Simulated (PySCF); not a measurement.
**How methods differ on the ionisation energy of Rn⁵⁰⁺**

Rn⁵⁰⁺ [Kr] → Rn⁵¹⁺ [Ar] 3d10 4s2 4p5 [4p1/2^2 4p3/2^3, M_J = 3/2], as a difference of total energies. All numbers are calculated (PySCF 2.14, the two-component X2C-1e Hamiltonian, in an even-tempered Gaussian basis (16 s from 7.4 bohr⁻², ratio 2.8; 14 p from 9.6 bohr⁻², ratio 2.8; 8 d from 17 bohr⁻², ratio 2.8; 4 f from 45 bohr⁻², ratio 3)). Correlated levels: [Ne] frozen; the 78 highest virtual spinors dropped. "Screened" scales the spin-orbit matrix elements by Boettger's factors to mimic the two-electron term; Breit and QED terms are absent.

| method | ionisation energy (eV) |
| --- | --- |
| GHF (spin-free) | 2995.6 |
| GMP2 (spin-free) | 2996.9 |
| GHF (screened spin-orbit) | 2936.3 |
| GMP2 (screened spin-orbit) | 2937.7 |

Breit and QED terms and the two-electron picture change are absent.

The spin-free rows lack the spin-orbit shift.

For comparison: 2944 ± 4 eV (theoretical estimate listed by NIST; NIST Atomic Spectra Database, ionization energies).
